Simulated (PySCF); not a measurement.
Molecule: `InChI=1S/C6H4F2/c7-5-2-1-3-6(8)4-5/h1-4H`.

Mapped SMILES: `[F:1][c:2]1[cH:3][cH:4][cH:5][c:6]([F:7])[cH:8]1`. Each H is labelled by its parent atom.

Geometry PBE0-D3(BJ)/def2-SVP throughout; GIAO in PySCF 2.14, gas phase, one conformer, non-relativistic; equivalent atoms averaged; functional PBE0.

For orientation, def2-SVP gives these absolute shieldings σ: F1/F7 301.0, C2/C6 30.8, C4 64.7, C3/C5 85.0, C8 91.5, H(C4) 24.16, H(C3)/H(C5) 24.71, H(C8) 24.77 ppm.

A run gave: F1/F7 286.6, C2/C6 8.8, C4 44.9, C3/C5 66.0, C8 72.9, H(C4) 23.90, H(C3)/H(C5) 24.40, H(C8) 24.47 ppm (absolute shieldings σ).

Question: Which basis set was used in that run?
A. pcSseg-0
B. pcSseg-1
C. IGLO-III
D. 6-311+G(2d,p)

Answer: C. C2/C6 tells them apart best: IGLO-III gives 8.8, pcSseg-1 gives 13.1, 6-311+G(2d,p) gives 17.3, pcSseg-0 gives 12.6 ppm.

Cost: 5 timed runs behind this (inputs of 12 atoms) took 5.1 to 43 s of wall time each (median 15 s), on one thread (processor not recorded). Among them: PBE0/pcSseg-0 NMR shielding, 5.1 s; PBE0/IGLO-III NMR shielding, 43 s. This isn't a like-for-like benchmark.
